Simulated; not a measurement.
The numbers below are computed, except where a source is named.
All-electron atom: the zinc ion Zn3+ in [Ne] 3s1.5 3p6 3d9 4f0.5 (fractional occupations, a model configuration). Code: a radial shooting solver on a logarithmic mesh with Libxc functionals. Model: non-relativistic Kohn-Sham, PBE, spin-polarised, spherical densities, point nucleus; open shells are filled with parallel spins first.

Normalised radial functions P(r) = r R(r), r in bohr:

r         3p down   3d up    4s up
0.003977   0.0045  0.0000   0.0476
0.005348   0.0079  0.0000   0.0613
0.007132   0.0137  0.0001   0.0773
0.009513   0.0235  0.0003   0.0955
0.01269    0.0398  0.0006   0.1147
0.01692    0.0665  0.0014   0.1323
0.02257    0.1087  0.0030   0.1437
0.0301     0.1728  0.0067   0.1420
0.04015    0.2644  0.0145   0.1181
0.05398    0.3882  0.0311   0.0615
0.072      0.5253  0.0628  -0.0272
0.09603    0.6430  0.1213  -0.1359
0.1281     0.6759  0.2210  -0.2276
0.1708     0.5388  0.3750  -0.2441
0.2278     0.1730  0.5834  -0.1341
0.3039    -0.3815  0.8189   0.0938
0.4053    -0.9445  1.0210   0.3306
0.5449    -1.2681  1.1116   0.4002
0.7268    -1.1926  1.0375   0.1860
0.9694    -0.8333  0.8281  -0.2364
1.293     -0.4275  0.5568  -0.6471
1.724     -0.1526  0.3039  -0.8187
2.3       -0.0344  0.1260  -0.6770
3.068     -0.0042  0.0351  -0.3654
4.091     -0.0002  0.0061  -0.1285
5.501     0.0000  0.0005  -0.0230
7.337     0.0000  0.0000  -0.0019
9.785     0.0000  0.0000  -0.0001
13.05     0.0000  0.0000  0.0000

3p down: eigenvalue -131.61 eV, 1 radial node at r = 0.251 bohr, <r> = 0.707 bohr, 90 % of the charge inside 1.09 bohr. 3d up: eigenvalue -60.275 eV, 0 radial nodes, <r> = 0.787 bohr, 90 % of the charge inside 1.32 bohr. 4s up (empty): eigenvalue -39.164 eV, 3 radial nodes at r = 0.0665, 0.273, 0.833 bohr, <r> = 1.96 bohr, 90 % of the charge inside 2.86 bohr.

Time and hardware: the calculation behind this took 0.12 s on one thread (processor not recorded).
